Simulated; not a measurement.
All-electron atom: Po II in [Hg] 6p3 (the NIST ground configuration). Method: Dirac Kohn-Sham, PBEsol, spin-unpolarised, spherical densities, finite nucleus; open shells fill j = l - 1/2 first; Fermi nuclear charge, rms radius 5.5628 fm; computed with a radial shooting solver on a logarithmic mesh with Libxc functionals.

X-ray form factor f0, the Fourier transform of the density (f0(0) = 83):

sin(theta)/lambda (1/angstrom),f0 (electrons)
0.05,81.910
0.1,79.017
0.15,75.136
0.2,70.975
0.25,66.918
0.3,63.100
0.4,56.238
0.5,50.345
0.6,45.334
0.8,37.417
1,31.322
1.25,25.316
1.5,20.859
2,15.729

The run behind this took 0.18 s of wall time on one thread (processor not recorded).
